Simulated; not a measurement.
`[AlH2][CH2][SiH2][SiH3]` + NH₃ → `N[SiH2][CH2][AlH2]` + SiH₄  (cleavage of the Si–Si bond)

Gas-phase electronic energies from the program, PBE0-D4/def2-TZVP geometries. CCSD(T)/CBS adds triple-zeta CCSD(T) − MP2 to the extrapolated MP2 energy (def2 sets, frozen cores). This one scheme is used for every species. Functionals use def2-TZVPP. HSE06 is defined as in plane-wave codes. Each species was taken in one conformer, which may not be the lowest.

Q: Is it downhill or uphill in electronic energy at CCSD(T)/CBS, and by how much? (An estimate is asked.)

A: The calculation gave: Downhill: ΔE = -42.8 kJ/mol.

Q: What do these levels give: LDA (SPW92), r2SCAN-D4, r2SCANh-D4, ωB97M-V, PBE, r2SCAN0, HSE06, HF/def2-TZVPP, MP2/def2-TZVPP, CCSD/def2-TZVPP, CCSD(T)/def2-TZVPP, SCS-MP2/def2-QZVPP? (Estimate.)

A: Computed: LDA (SPW92) -17.6, r2SCAN-D4 -35.1, r2SCANh-D4 -36.3, ωB97M-V -46.4, PBE -24.5, r2SCAN0 -39.8, HSE06 -30.8, HF/def2-TZVPP -81.2, MP2/def2-TZVPP -52.0, CCSD/def2-TZVPP -50.3, CCSD(T)/def2-TZVPP -45.0, SCS-MP2/def2-QZVPP -57.4 kJ/mol.

Largest T1 diagnostic among the species: 0.012.

From BLYP to BHLYP (50 % exact exchange), in def2-TZVPP and without D4, ΔE moves by −10.7 kJ/mol. The D4 term adds +9.6 kJ/mol with B3LYP and +5.3 kJ/mol with PBE0; it sums over pairs of atoms, weighted by their polarisabilities, and B3LYP, whose exchange is more repulsive, gets the larger term. In def2-TZVPP, CCSD(T) changes the Hartree–Fock value by +36.2 kJ/mol (the triples alone add +5.3 kJ/mol) and MP2 changes it by +29.1 kJ/mol.

B3LYP here is the variant with VWN-RPA as its local correlation; programs differ in this.

Wall-clock times of runs on species here (4 to 13 atoms): PBE0-D4/def2-TZVPP single point (4 runs), 0.45 to 3.9 s each; B97M-V/def2-TZVPP single point (4 runs), 1.2 to 13 s each; PBE0-D4/def2-TZVP relaxation (4 runs), 2 to 54 s each; PBE0-D4/def2-TZVP vibrational analysis (4 runs), 7.5 s to 3.1 min each. They ran on 2 to 4 threads of AMD EPYC 7R13 or Arm Neoverse V1 (where recorded). Some hosts were shared with other jobs. The program was a development build.
